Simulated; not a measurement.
All values below come from B3LYP-D3(BJ)/def2-TZVP. In this run the bonds changed from the drawn structure C=[si]1c[siH]1. No frequencies were computed at this level; a stability line speaks of the orbitals, not of the geometry.

Input:
```yaml
crystal:
  periodic: [false, false, false]
  atoms:
    - { symbol: C, position_ang: [-1.772619, 0.049971, 0.239784] }
    - { symbol: Si, position_ang: [-0.163949, 0.643015, 0.850214] }
    - { symbol: C, position_ang: [1.055028, 0.608132, -0.342693] }
    - { symbol: Si, position_ang: [1.537129, -1.015357, -0.568669] }
    - { symbol: H, position_ang: [-2.190026, 0.477574, -0.662029] }
    - { symbol: H, position_ang: [-2.296406, -0.727438, 0.779227] }
    - { symbol: H, position_ang: [1.462682, 1.464934, -0.8575] }
    - { symbol: H, position_ang: [2.368161, -1.500832, 0.561666] }
basis:
  gaussian: { orbitals: def2-tzvp }
hamiltonian:
  xc: b3lyp
  dispersion: d3bj
relax:
  max_steps: 150
```

Output:

```
Functional definition: B3LYP
1058 factors; their error is unknown
mean field evaluation 1: about -17866.9540 eV, gradient 9.4e1 eV
mean field evaluation 2: about -17755.2358 eV, gradient 1.8e2 eV
mean field evaluation 4: about -17855.1908 eV, gradient 8.3e1 eV
mean field evaluation 8: about -17890.6191 eV, gradient 1.0e0 eV
mean field evaluation 16: about -17890.6655 eV, gradient 9.9e-3 eV
mean field -17890.66547701 eV, -657.4698295517 hartree, gradient 2.8e-5 eV, S^2 0.000000; 0 other end points of the search recorded, 0 dependent functions left out
reference -17890.66573523 eV, -657.4698390409 hartree; 22, 22 occupied and 138, 138 virtual orbitals, 1058 factors
relax step   1: F+E_penalty+E_count = -17891.08894596 eV  Δ(F+E_penalty+E_count) = +0.000e0 eV  max|allowed force component| = 3.157e0 eV/Å  Δτ_max = 0.0000 Å  (37 SCF iters, accepted)
these checks for a lower state are left out or cut short: starts, cluster_reference, orbital_swaps, neighbouring_geometries, increment
1058 factors; their error is unknown
mean field -17891.33603162 eV, -657.4944719789 hartree, gradient 1.8e-5 eV, S^2 0.000000; 0 other end points of the search recorded, 0 dependent functions left out
reference -17891.33629167 eV, -657.4944815356 hartree; 22, 22 occupied and 138, 138 virtual orbitals, 1058 factors
relax step   2: F+E_penalty+E_count = -17891.76102795 eV  Δ(F+E_penalty+E_count) = -6.721e-1 eV  max|allowed force component| = 1.507e0 eV/Å  Δτ_max = 0.1950 Å  (42 SCF iters, accepted)
these checks for a lower state are left out or cut short: starts, cluster_reference, orbital_swaps, neighbouring_geometries, increment
1058 factors; their error is unknown
mean field evaluation 32: about -17891.3983 eV, gradient 1.1e1 eV
mean field -17891.72504988 eV, -657.5087681362 hartree, gradient 1.5e-5 eV, S^2 0.000000; 0 other end points of the search recorded, 0 dependent functions left out
reference -17891.72531044 eV, -657.5087777117 hartree; 22, 22 occupied and 138, 138 virtual orbitals, 1058 factors
relax step   3: F+E_penalty+E_count = -17892.15385751 eV  Δ(F+E_penalty+E_count) = -3.928e-1 eV  max|allowed force component| = 1.204e0 eV/Å  Δτ_max = 0.1949 Å  (41 SCF iters, accepted)
these checks for a lower state are left out or cut short: starts, cluster_reference, orbital_swaps, neighbouring_geometries, increment
1058 factors; their error is unknown
mean field -17892.01983145 eV, -657.5196011592 hartree, gradient 1.3e-5 eV, S^2 0.000000; 0 other end points of the search recorded, 0 dependent functions left out
reference -17892.02008800 eV, -657.5196105873 hartree; 22, 22 occupied and 138, 138 virtual orbitals, 1058 factors
relax step   4: F+E_penalty+E_count = -17892.45570879 eV  Δ(F+E_penalty+E_count) = -3.019e-1 eV  max|allowed force component| = 6.930e-1 eV/Å  Δτ_max = 0.1972 Å  (41 SCF iters, accepted)
these checks for a lower state are left out or cut short: starts, cluster_reference, orbital_swaps, neighbouring_geometries, increment
1058 factors; their error is unknown
mean field -17892.34845253 eV, -657.5316777610 hartree, gradient 1.1e-5 eV, S^2 0.000000; 0 other end points of the search recorded, 0 dependent functions left out
reference -17892.34870619 eV, -657.5316870830 hartree; 22, 22 occupied and 138, 138 virtual orbitals, 1058 factors
relax step   5: F+E_penalty+E_count = -17892.79346099 eV  Δ(F+E_penalty+E_count) = -3.378e-1 eV  max|allowed force component| = 9.477e-1 eV/Å  Δτ_max = 0.1951 Å  (40 SCF iters, accepted)
these checks for a lower state are left out or cut short: starts, cluster_reference, orbital_swaps, neighbouring_geometries, increment
1058 factors; their error is unknown
mean field -17892.83910564 eV, -657.5497089304 hartree, gradient 1.2e-5 eV, S^2 0.000000; 0 other end points of the search recorded, 0 dependent functions left out
reference -17892.83935608 eV, -657.5497181337 hartree; 22, 22 occupied and 138, 138 virtual orbitals, 1058 factors
relax step   6: F+E_penalty+E_count = -17893.28811532 eV  Δ(F+E_penalty+E_count) = -4.947e-1 eV  max|allowed force component| = 1.592e0 eV/Å  Δτ_max = 0.1968 Å  (41 SCF iters, accepted)
these checks for a lower state are left out or cut short: starts, cluster_reference, orbital_swaps, neighbouring_geometries, increment
1058 factors; their error is unknown
mean field evaluation 64: about -17893.0802 eV, gradient 1.1e1 eV
mean field -17893.54739598 eV, -657.5757381202 hartree, gradient 1.0e-5 eV, S^2 0.000000; 0 other end points of the search recorded, 0 dependent functions left out
reference -17893.54764675 eV, -657.5757473359 hartree; 22, 22 occupied and 138, 138 virtual orbitals, 1058 factors
relax step   7: F+E_penalty+E_count = -17893.96335807 eV  Δ(F+E_penalty+E_count) = -6.752e-1 eV  max|allowed force component| = 1.938e0 eV/Å  Δτ_max = 0.1963 Å  (41 SCF iters, accepted)
these checks for a lower state are left out or cut short: starts, cluster_reference, orbital_swaps, neighbouring_geometries, increment
1058 factors; their error is unknown
mean field -17894.10023818 eV, -657.5960546964 hartree, gradient 8.5e-6 eV, S^2 0.000000; 0 other end points of the search recorded, 0 dependent functions left out
reference -17894.10049025 eV, -657.5960639596 hartree; 22, 22 occupied and 138, 138 virtual orbitals, 1058 factors
relax step   8: F+E_penalty+E_count = -17894.50820781 eV  Δ(F+E_penalty+E_count) = -5.448e-1 eV  max|allowed force component| = 1.691e0 eV/Å  Δτ_max = 0.1950 Å  (41 SCF iters, accepted)
these checks for a lower state are left out or cut short: starts, cluster_reference, orbital_swaps, neighbouring_geometries, increment
1058 factors; their error is unknown
mean field -17894.40003581 eV, -657.6070720559 hartree, gradient 2.1e-5 eV, S^2 0.000000; 0 other end points of the search recorded, 0 dependent functions left out
reference -17894.40028285 eV, -657.6070811345 hartree; 22, 22 occupied and 138, 138 virtual orbitals, 1058 factors
relax step   9: F+E_penalty+E_count = -17894.80702093 eV  Δ(F+E_penalty+E_count) = -2.988e-1 eV  max|allowed force component| = 1.266e0 eV/Å  Δτ_max = 0.1959 Å  (39 SCF iters, accepted)
these checks for a lower state are left out or cut short: starts, cluster_reference, orbital_swaps, neighbouring_geometries, increment
1058 factors; their error is unknown
mean field -17894.39025113 eV, -657.6067124757 hartree, gradient 7.9e-6 eV, S^2 0.000000; 0 other end points of the search recorded, 0 dependent functions left out
reference -17894.39049946 eV, -657.6067216016 hartree; 22, 22 occupied and 138, 138 virtual orbitals, 1058 factors
relax step  10: F+E_penalty+E_count = -17894.79476010 eV  Δ(F+E_penalty+E_count) = +1.226e-2 eV  max|allowed force component| = 7.768e-1 eV/Å  Δτ_max = 0.1427 Å  (33 SCF iters, rejected (line search))
these checks for a lower state are left out or cut short: starts, cluster_reference, orbital_swaps, neighbouring_geometries, increment
1058 factors; their error is unknown
mean field evaluation 96: about -17894.4143 eV, gradient 7.0e-2 eV
mean field -17894.45706266 eV, -657.6091677540 hartree, gradient 8.3e-6 eV, S^2 0.000000; 0 other end points of the search recorded, 0 dependent functions left out
reference -17894.45731054 eV, -657.6091768634 hartree; 22, 22 occupied and 138, 138 virtual orbitals, 1058 factors
relax step  11: F+E_penalty+E_count = -17894.86264438 eV  Δ(F+E_penalty+E_count) = -5.562e-2 eV  max|allowed force component| = 1.246e-1 eV/Å  Δτ_max = 0.0697 Å  (34 SCF iters, accepted)
these checks for a lower state are left out or cut short: starts, cluster_reference, orbital_swaps, neighbouring_geometries, increment
1058 factors; their error is unknown
mean field -17894.46326141 eV, -657.6093955541 hartree, gradient 2.4e-5 eV, S^2 0.000000; 0 other end points of the search recorded, 0 dependent functions left out
reference -17894.46350952 eV, -657.6094046720 hartree; 22, 22 occupied and 138, 138 virtual orbitals, 1058 factors
relax step  12: F+E_penalty+E_count = -17894.86826671 eV  Δ(F+E_penalty+E_count) = -5.622e-3 eV  max|allowed force component| = 1.029e-1 eV/Å  Δτ_max = 0.0441 Å  (32 SCF iters, accepted)
these checks for a lower state are left out or cut short: starts, cluster_reference, orbital_swaps, neighbouring_geometries, increment
1058 factors; their error is unknown
mean field -17894.46101482 eV, -657.6093129932 hartree, gradient 2.1e-5 eV, S^2 0.000000; 0 other end points of the search recorded, 0 dependent functions left out
reference -17894.46126285 eV, -657.6093221083 hartree; 22, 22 occupied and 138, 138 virtual orbitals, 1058 factors
relax step  13: F+E_penalty+E_count = -17894.86551907 eV  Δ(F+E_penalty+E_count) = +2.748e-3 eV  max|allowed force component| = 1.629e-1 eV/Å  Δτ_max = 0.0608 Å  (33 SCF iters, rejected (line search))
these checks for a lower state are left out or cut short: starts, cluster_reference, orbital_swaps, neighbouring_geometries, increment
1058 factors; their error is unknown
mean field -17894.46533732 eV, -657.6094718424 hartree, gradient 2.0e-5 eV, S^2 0.000000; 0 other end points of the search recorded, 0 dependent functions left out
reference -17894.46558551 eV, -657.6094809632 hartree; 22, 22 occupied and 138, 138 virtual orbitals, 1058 factors
relax step  14: F+E_penalty+E_count = -17894.86983034 eV  Δ(F+E_penalty+E_count) = -1.564e-3 eV  max|allowed force component| = 1.144e-1 eV/Å  Δτ_max = 0.0303 Å  (32 SCF iters, accepted)
these checks for a lower state are left out or cut short: starts, cluster_reference, orbital_swaps, neighbouring_geometries, increment
1058 factors; their error is unknown
mean field evaluation 128: about -17894.4659 eV, gradient 1.7e-5 eV
mean field -17894.46594462 eV, -657.6094941602 hartree, gradient 1.7e-5 eV, S^2 0.000000; 0 other end points of the search recorded, 0 dependent functions left out
reference -17894.46619288 eV, -657.6095032834 hartree; 22, 22 occupied and 138, 138 virtual orbitals, 1058 factors
relax step  15: F+E_penalty+E_count = -17894.87059299 eV  Δ(F+E_penalty+E_count) = -7.626e-4 eV  max|allowed force component| = 2.540e-2 eV/Å  Δτ_max = 0.0108 Å  (33 SCF iters, accepted)
these checks for a lower state are left out or cut short: starts, cluster_reference, orbital_swaps, neighbouring_geometries, increment
1058 factors; their error is unknown
mean field -17894.46605409 eV, -657.6094981831 hartree, gradient 1.7e-5 eV, S^2 0.000000; 0 other end points of the search recorded, 0 dependent functions left out
reference -17894.46630227 eV, -657.6095073035 hartree; 22, 22 occupied and 138, 138 virtual orbitals, 1058 factors
relax step  16: F+E_penalty+E_count = -17894.87064872 eV  Δ(F+E_penalty+E_count) = -5.573e-5 eV  max|allowed force component| = 8.835e-3 eV/Å  Δτ_max = 0.0031 Å  (34 SCF iters, accepted)
1058 factors; their error is unknown
mean field -17894.46605409 eV, -657.6094981831 hartree, gradient 3.7e-5 eV, S^2 0.000000; 1 other end points of the search recorded, 0 dependent functions left out
reference -17894.46630227 eV, -657.6095073035 hartree; 22, 22 occupied and 138, 138 virtual orbitals, 1058 factors
Total energy: -17894.87089690 eV, -657.6243758817 hartree
Atom 0 at    -1.160302    -0.355474     0.133192 Å, force     0.008835     0.005691    -0.005125 eV/Å
Atom 1 at    -0.410672     1.450072     0.621025 Å, force    -0.006391     0.002600     0.004986 eV/Å
Atom 2 at     1.067593     1.013241    -0.345516 Å, force     0.004275    -0.001794    -0.003155 eV/Å
Atom 3 at     0.606979    -0.663347    -0.226396 Å, force    -0.001199    -0.002161     0.001419 eV/Å
Atom 4 at    -1.780913    -0.237177    -0.752605 Å, force    -0.004566    -0.002363     0.000443 eV/Å
Atom 5 at    -1.692754    -0.924105     0.892767 Å, force    -0.001817    -0.001941     0.001678 eV/Å
Atom 6 at     1.972693     1.554200    -0.572820 Å, force     0.000664    -0.000701     0.000114 eV/Å
Atom 7 at     1.397376    -1.837409     0.250354 Å, force     0.000199     0.000669    -0.000360 eV/Å
Dipole moment:     0.022504    -0.346575    -0.144882 e Å
```

Cost: roughly 60 core-seconds.
